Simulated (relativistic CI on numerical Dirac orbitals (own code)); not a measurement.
Energy levels of Np2+

Computed by Dirac-Coulomb-Breit CI, orbitals from a KLI potential per configuration, a model potential for QED, valence Slater integrals scaled by 0.85, P86 correlation energy added to each configuration (own radial code, finite nucleus).

Configuration list (outside the closed core [Rn]): 5f5, 5f4.7s, 5f4.6d, 5f4.7p, 5f4.5g, 5f3.6d.7p, 5f4.6f, 5f3.7s2, 5f2.6d.7s2, 5f2.7s2.7p, 5f2.5g.7s2, 5f2.6f.7s2. Double excitations out of closed p, d and f shells are left out; levels of such configurations are missing from the list, as are those of other unlisted configurations, and high levels can miss mixing partners.

| No. | Configuration | Term | J | E (cm⁻¹) | % | Next component (%) | jj configuration (%) |
| --- | --- | --- | --- | --- | --- | --- | --- |
| 1 | 5f4.6d | 6L | 11/2 | 0.0 | 83 | 15 4K | 5f5/2^4 6d3/2 (48) |
| 2 | 5f4.6d | 6K | 9/2 | 2849.6 | 79 | 17 4I | 5f5/2^4 6d3/2 (44) |
| 3 | 5f4.6d | 6L | 13/2 | 3267.6 | 90 | 9 4K | 5f5/2^3 5f7/2 6d3/2 (56) |
| 4 | 5f5 | 6H° | 5/2 | 5507.1 | 80 | 17 4G° | 5f5/2^5 (35) |
| 5 | 5f4.6d | 6K | 11/2 | 5787.3 | 86 | 11 4I | 5f5/2^3 5f7/2 6d3/2 (52) |
| 6 | 5f4.7s | 6I | 7/2 | 5788.8 | 44 | 35 5f4.6d 6I | 5f5/2^4 7s (27) |
| 7 | 5f4.6d | 6L | 15/2 | 6511.7 | 91 | 5 4K | 5f5/2^2 5f7/2^2 6d3/2 (40) |
| 8 | 5f4.6d | 6G | 5/2 | 7312.2 | 35 | 33 4G | 5f5/2^4 6d3/2 (51) |
| 9 | 5f4.7s | 6I | 7/2 | 7473.3 | 37 | 31 5f4.6d 6I | 5f5/2^3 5f7/2 6d3/2 (23) |
| 10 | 5f5 | 6H° | 7/2 | 7552.7 | 87 | 10 4G° | 5f5/2^4 5f7/2 (57) |
| 11 | 5f4.7s | 6I | 9/2 | 7713.7 | 52 | 18 4I | 5f5/2^4 7s (35) |
| 12 | 5f4.6d | 6G | 3/2 | 8087.0 | 77 | 18 4F | 5f5/2^4 6d5/2 (35) |
| 13 | 5f4.6d | 6K | 13/2 | 8511.8 | 82 | 9 4L | 5f5/2^2 5f7/2^2 6d3/2 (34) |
| 14 | 5f4.6d | 6G | 7/2 | 9351.8 | 41 | 20 4G | 5f5/2^3 5f7/2 6d3/2 (37) |
| 15 | 5f4.6d | 6I | 9/2 | 9421.0 | 42 | 22 4H | 5f5/2^3 5f7/2 6d3/2 (55) |
| 16 | 5f4.6d | 6L | 17/2 | 9612.9 | 86 | 8 4M | 5f5/2^2 5f7/2^2 6d5/2 (30) |
| 17 | 5f5 | 6H° | 9/2 | 9613.3 | 91 | 5 4G° | 5f5/2^3 5f7/2^2 (61) |
| 18 | 5f4.6d | 6H | 5/2 | 10227.7 | 56 | 21 6G | 5f5/2^3 5f7/2 6d3/2 (36) |
| 19 | 5f4.6d | 6I | 9/2 | 10449.0 | 25 | 18 4H | 5f5/2^4 6d5/2 (26) |
| 20 | 5f4.7s | 6I | 11/2 | 10546.0 | 57 | 24 5f4.6d 6I | 5f5/2^3 5f7/2 7s (49) |
| 21 | 5f4.6d | 6K | 15/2 | 11060.6 | 72 | 18 4L | 5f5/2^3 5f7/2 6d5/2 (25) |
| 22 | 5f4.6d | 6H | 7/2 | 11256.9 | 41 | 24 4H | 5f5/2^3 5f7/2 6d3/2 (45) |
| 23 | 5f4.7s | 4I | 9/2 | 11312.3 | 47 | 31 6I | 5f5/2^3 5f7/2 7s (60) |
| 24 | 5f4.6d | 4K | 11/2 | 11406.3 | 18 | 18 4I | 5f5/2^4 6d3/2 (32) |
| 25 | 5f5 | 6F° | 3/2 | 11438.8 | 78 | 12 4F° | 5f5/2^4 5f7/2 (61) |
| 26 | 5f5 | 6F° | 1/2 | 11488.8 | 88 | 11 4D° | 5f5/2^3 5f7/2^2 (45) |
| 27 | 5f5 | 6H° | 11/2 | 11571.4 | 90 | 5 4I° | 5f5/2^3 5f7/2^2 (45) |
| 28 | 5f5 | 6F° | 5/2 | 11691.3 | 64 | 16 4F° | 5f5/2^3 5f7/2^2 (36) |
| 29 | 5f4.6d | 4L | 13/2 | 12171.5 | 67 | 11 2K | 5f5/2^3 5f7/2 6d5/2 (27) |
| 30 | 5f4.6d | 6I | 11/2 | 12250.2 | 53 | 15 5f4.7s 6I | 5f5/2^2 5f7/2^2 6d3/2 (25) |
| 31 | 5f4.6d | 4H | 7/2 | 12579.6 | 26 | 25 6H | 5f5/2^3 5f7/2 6d5/2 (33) |
| 32 | 5f4.6d | 6L | 19/2 | 12632.9 | 77 | 14 4M | 5f5/2^2 5f7/2^2 6d5/2 (29) |
| 33 | 5f4.6d | 4G | 5/2 | 13180.6 | 46 | 25 6G | 5f5/2^3 5f7/2 6d5/2 (42) |
| 34 | 5f4.7s | 6I | 13/2 | 13258.7 | 45 | 33 5f4.6d 6I | 5f5/2^2 5f7/2^2 7s (33) |
| 35 | 5f4.6d | 6G | 9/2 | 13271.1 | 47 | 13 4I | 5f5/2^2 5f7/2^2 6d3/2 (36) |
| 36 | 5f5 | 6H° | 13/2 | 13388.3 | 84 | 12 4I° | 5f5/2^3 5f7/2^2 (38) |
| 37 | 5f4.6d | 6K | 17/2 | 13392.4 | 55 | 25 4L | 5f5/2^2 5f7/2^2 6d5/2 (34) |
| 38 | 5f5 | 6F° | 7/2 | 13503.4 | 77 | 13 4F° | 5f5/2^3 5f7/2^2 (46) |
| 39 | 5f4.6d | 6G | 11/2 | 13838.2 | 35 | 19 4H | 5f5/2^2 5f7/2^2 6d3/2 (26) |
| 40 | 5f4.6d | 6I | 13/2 | 14579.3 | 33 | 33 5f4.7s 6I | 5f5/2^2 5f7/2^2 7s (25) |
| 41 | 5f4.6d | 4M | 15/2 | 14594.9 | 48 | 25 4L | 5f5/2^3 5f7/2 6d3/2 (36) |
| 42 | 5f4.6d | 6D | 1/2 | 14605.4 | 46 | 30 4P | 5f5/2^4 6d3/2 (48) |
| 43 | 5f4.6d | 6H | 9/2 | 14666.9 | 59 | 13 4I | 5f5/2^3 5f7/2 6d5/2 (29) |
| 44 | 5f4.6d | 4D | 5/2 | 14877.5 | 21 | 16 4F | 5f5/2^3 5f7/2 6d3/2 (38) |
| 45 | 5f4.6d | 6H | 7/2 | 14905.2 | 18 | 15 4G | 5f5/2^4 6d3/2 (32) |
| 46 | 5f5 | 6H° | 15/2 | 14933.0 | 70 | 21 4I° | 5f5/2^2 5f7/2^3 (32) |
| 47 | 5f4.7s | 4I | 11/2 | 14965.8 | 63 | 16 6I | 5f5/2^2 5f7/2^2 7s (49) |
| 48 | 5f4.6d | 6H | 5/2 | 15438.0 | 58 | 24 4G | 5f5/2^3 5f7/2 6d3/2 (38) |
| 49 | 5f4.6d | 6I | 15/2 | 15461.2 | 44 | 19 4K | 5f5/2^3 5f7/2 6d3/2 (21) |
| 50 | 5f5 | 6F° | 9/2 | 15601.3 | 84 | 8 4F° | 5f5/2^3 5f7/2^2 (44) |
| 51 | 5f4.6d | 6K | 19/2 | 15819.6 | 48 | 30 4L | 5f5/2^2 5f7/2^2 6d5/2 (30) |
| 52 | 5f4.6d | 4I | 13/2 | 15888.1 | 22 | 18 4H | 5f5/2^3 5f7/2 6d5/2 (31) |
| 53 | 5f4.6d | 6L | 21/2 | 15937.9 | 78 | 19 4M | 5f5/2^2 5f7/2^2 6d5/2 (42) |
| 54 | 5f4.6d | 4K | 11/2 | 16010.5 | 25 | 24 6H | 5f5/2^3 5f7/2 6d5/2 (25) |
| 55 | 5f4.6d | 4I | 9/2 | 16232.5 | 45 | 18 6I | 5f5/2^3 5f7/2 6d3/2 (59) |
| 56 | 5f4.6d | 6D | 3/2 | 16240.2 | 49 | 21 4D | 5f5/2^3 5f7/2 6d3/2 (48) |
| 57 | 5f4.6d | 4N | 17/2 | 16279.8 | 35 | 23 6K | 5f5/2^3 5f7/2 6d3/2 (49) |
| 58 | 5f4.6d | 4G | 7/2 | 16474.4 | 33 | 17 4H | 5f5/2^3 5f7/2 6d3/2 (43) |
| 59 | 5f4.7s | 6I | 15/2 | 16607.2 | 56 | 10 4K | 5f5/2^2 5f7/2^2 7s (33) |
| 60 | 5f4.6d | 6D | 5/2 | 16695.0 | 48 | 20 4D | 5f5/2^3 5f7/2 6d3/2 (41) |
| 61 | 5f4.6d | 6I | 7/2 | 16709.0 | 46 | 14 4H | 5f5/2^3 5f7/2 6d3/2 (61) |
| 62 | 5f4.6d | 6D | 3/2 | 16709.8 | 24 | 19 4D | 5f5/2^3 5f7/2 6d5/2 (30) |
| 63 | 5f4.6d | 6G | 13/2 | 16793.4 | 35 | 16 4H | 5f5/2^3 5f7/2 6d3/2 (25) |
| 64 | 5f4.6d | 4D | 1/2 | 16842.6 | 39 | 31 6F | 5f5/2^3 5f7/2 6d3/2 (32) |
| 65 | 5f4.6d | 4H | 9/2 | 17086.4 | 32 | 15 4I | 5f5/2^3 5f7/2 6d5/2 (27) |
| 66 | 5f4.7s | 6F | 3/2 | 17106.9 | 39 | 11 4F | 5f5/2^4 7s (37) |
| 67 | 5f4.6d | 6I | 17/2 | 17234.7 | 32 | 28 4K | 5f5/2^3 5f7/2 6d3/2 (31) |
| 68 | 5f4.6d | 6G | 5/2 | 17345.1 | 23 | 16 5f4.7s 6F | 5f5/2^3 5f7/2 6d3/2 (22) |
| 69 | 5f4.7s | 6F | 1/2 | 17356.3 | 64 | 13 5f4.6d 6F | 5f5/2^3 5f7/2 7s (65) |
| 70 | 5f4.6d | 6H | 11/2 | 17402.9 | 47 | 18 4I | 5f5/2^3 5f7/2 6d5/2 (34) |

Energies count from the lowest computed level; ° marks odd parity. Filled j subshells are mostly left out of the jj labels.

The mean weight of the leading LS term, summed over parents, in these 70 levels is 54 %, and that of the leading jj configuration (from the same eigenvectors) 39 %, so LS coupling describes them better.

Correlation outside the listed configurations is missing or only estimated: errors of thousands of cm⁻¹ between configurations and terms are usual at this charge. Rates and lifetimes follow the computed energies and can be off by large factors. The fine structure of a lone outer electron comes out too small, for d and f at times inverted, and misplaced configurations move strength between like terms. The computed lowest level isn't the tabulated ground level, which NIST ASD gives as 5f5 6H°5/2.

LS names give the leading component of a level, which can be under half, so a name can repeat, a term be missing and a line seem to break the LS rules.

Timing: the calculation behind this took 9.9 s (wall time) on one thread of Arm Neoverse V1. The host was shared, so the time is rough.
